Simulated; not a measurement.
Question: Fr+, 86 electrons, occupied as [Hg] 6p5 6d1 (not the ground configuration). Method: Dirac Kohn-Sham, PBE, spin-unpolarised, spherical densities, finite nucleus; open shells are shared between the two j in proportion to 2j + 1; Fermi nuclear charge, rms radius 5.6951 fm; computed with a radial shooting solver on a logarithmic mesh with Libxc functionals.

Spin-orbit splittings of the eigenvalues, e(l+1/2) - e(l-1/2), with zeta = 2 splitting/(2l+1) and mean radii in bohr:

| shell | occ. | splitting (eV) | zeta (eV) | <r> j=l-1/2 | <r> j=l+1/2 |
|---|---|---|---|---|---|
| 2p | 6 | 2909 | 1939 | 0.05011 | 0.05967 |
| 3p | 6 | 660.0 | 440.0 | 0.1506 | 0.1679 |
| 3d | 10 | 137.6 | 55.02 | 0.1453 | 0.1505 |
| 4p | 6 | 167.0 | 111.3 | 0.3495 | 0.3849 |
| 4d | 10 | 31.07 | 12.43 | 0.3850 | 0.3960 |
| 4f | 14 | 7.620 | 2.177 | 0.3944 | 0.4001 |
| 5p | 6 | 35.77 | 23.84 | 0.7892 | 0.8716 |
| 5d | 10 | 4.978 | 1.991 | 1.015 | 1.047 |
| 6p | 5 | 4.884 | 3.256 | 2.006 | 2.265 |
| 6d | 1 | ? | ? | 3.775 | 3.931 |
| 7p | 0 | 0.5515 | 0.3677 | 5.620 | 6.205 |

Estimate the 6d splitting.

Answer: 0.2677 eV (zeta = 0.1071 eV).

Time and hardware: the run behind this took 0.28 s of wall time on one thread (processor not recorded).
